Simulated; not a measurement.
Calculated with an electronic-structure code (gas phase, PBE0-D4/def2-TZVP geometries, no zero-point term in ΔE). CCSD(T)/CBS is the MP2 limit (def2-TZVPP, def2-QZVPP) plus CCSD(T) − MP2 in def2-TZVPP, frozen cores. Functionals use def2-TZVPP. B3LYP here is the variant with VWN-RPA as its local correlation; programs differ in this. One conformer a species, not always the lowest.

Consider the substitution at a C–C bond: `CCSC(C)C` + `N[Si](O)(F)Cl` → `CN[Si](O)(F)Cl` + `CSC(C)C`.

| level | ΔE (kJ/mol) | difference from CCSD(T)/CBS |
| --- | --- | --- |
| r2SCAN-D4 | 40.3 | -2.6 |
| PBE0-D4 | 38.9 | -4.0 |
| B3LYP-D4 | 35.8 | -7.1 |
| ωB97X-V | 37.8 | -5.1 |
| ωB97M-V | 39.8 | -3.1 |
| B2PLYP | 39.4 | -3.5 |
| PBE | 37.8 | -5.1 |
| B3LYP | 36.6 | -6.3 |
| HF/def2-TZVPP | 36.9 | -6.0 |
| SCS-MP2/def2-TZVPP | 41.4 | -1.5 |
| CCSD/def2-TZVPP | 40.5 | -2.4 |
| CCSD(T)/def2-TZVPP | 41.1 | -1.8 |
| HF/def2-QZVPP | 36.8 | -6.1 |
| HF/CBS(def2) | 36.8 | -6.1 |
| MP2/CBS(def2) | 46.4 | 3.5 |
| CCSD/CBS(def2) | 42.3 | -0.6 |
| CCSD(T)/CBS | 42.9 | 0 |

Largest T1 diagnostic among the species: 0.010.

In def2-TZVPP, CCSD(T) changes the Hartree–Fock value by +4.2 kJ/mol (the triples alone add +0.6 kJ/mol) and MP2 changes it by +7.7 kJ/mol.

CCSD(T)/CBS has its own doubt, a few kJ/mol and more with outer-core shells, so smaller differences from it don't rank the levels.

Wall times of runs on species here (8 to 18 atoms): PBE0-D4/def2-TZVPP single point (4 runs), 3.5 to 10 s each on 2 to 4 threads, plus one NVIDIA H100 GPU for one of the runs; CCSD(T)/def2-TZVPP single point (4 runs), 17 s to 17 min each on 2 to 4 threads, plus one NVIDIA H100 GPU for one of the runs. They ran on various AMD EPYC and Arm Neoverse processors. The hosts and some GPUs were shared, and the program was a development build.
